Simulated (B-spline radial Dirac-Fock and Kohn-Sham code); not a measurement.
## X-ray scattering factor of Fr¹⁸⁺

System: Fr¹⁸⁺, [Xe] 4f14 5d1.

Calculated with a B-spline atomic structure program, using Dirac-Fock densities. f₀ is the Fourier transform of the spherical electron density, S the Waller-Hartree incoherent function, and s = sin θ/λ. The electron scattering factor follows from the Mott-Bethe formula f_e = 0.023934 Å⁻¹·(Z − f₀)/s².

| s (Å⁻¹) | f₀ | S | f_e (Å) |
| --- | --- | --- | --- |
| 0 | 69.000 | 0.000 | – |
| 0.05 | 68.777 | 0.196 | 174.456 |
| 0.07 | 68.565 | 0.381 | 90.045 |
| 0.08 | 68.433 | 0.496 | 69.434 |
| 0.1 | 68.119 | 0.767 | 45.191 |
| 0.13 | 67.524 | 1.271 | 27.582 |
| 0.16 | 66.790 | 1.881 | 18.895 |
| 0.2 | 65.612 | 2.829 | 12.797 |
| 0.25 | 63.859 | 4.180 | 8.862 |
| 0.31 | 61.423 | 5.953 | 6.370 |
| 0.38 | 58.265 | 8.110 | 4.763 |
| 0.48 | 53.479 | 11.196 | 3.482 |
| 0.59 | 48.264 | 14.487 | 2.663 |
| 0.74 | 41.800 | 18.697 | 1.976 |
| 0.92 | 35.352 | 23.128 | 1.460 |
| 1.15 | 28.930 | 27.794 | 1.051 |
| 1.43 | 23.149 | 32.587 | 0.747 |
| 1.77 | 18.455 | 37.688 | 0.524 |
| 2.21 | 15.001 | 43.358 | 0.353 |
| 2.75 | 12.451 | 48.717 | 0.236 |
| 3.42 | 9.780 | 53.190 | 0.158 |
| 4.26 | 7.140 | 56.881 | 0.105 |
| 5.3 | 5.381 | 59.993 | 0.070 |

f₀ starts at the number of electrons, 69, and has fallen to half at s ≈ 0.95 Å⁻¹. The sum of ⟨r²⟩ over the electrons is 12.12 bohr². For an ion f_e diverges as s goes to zero, because of the net charge.
